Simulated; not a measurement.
The same hydrolysis along the group Mg, Zn, Cd.

Gas-phase electronic energies from the program, PBE0-D4/def2-TZVP geometries. CBS: MP2 limit from def2 TZ/QZ plus the TZ coupled-cluster correction, frozen cores. This one scheme is used for every species. DFT in def2-TZVPP. Elements past krypton have def2 core potentials. For Cd, Mg outer-core shells are correlated without core-valence functions, which leaves a few kJ/mol of doubt a bond. Scalar relativity is left out up to krypton. Each species was taken in one conformer, which may not be the lowest.

```tsv
reaction	MP2/CBS(def2) (kJ/mol)	B97M-V (kJ/mol)	CCSD(T)/CBS(def2) (kJ/mol)
`C[O][Mg][Cl]` + H₂O → `C[O][Mg][OH]` + HCl	84	89	85
`C[O][Zn][Cl]` + H₂O → `C[O][Zn][OH]` + HCl	97	93	99
`C[O][Cd][Cl]` + H₂O → `C[O][Cd][OH]` + HCl	119	114	119
```

Largest T1 diagnostic: 0.017, for `C[O][Zn][OH]`.

Wall-clock times of runs on species here: PBE0-D4/def2-TZVP vibrational analysis (8 runs), 0.8 s to 1.8 min each. They ran on 2 to 4 threads of various AMD EPYC, Arm Neoverse and Intel Xeon processors (where recorded). Some shared hosts; development build.
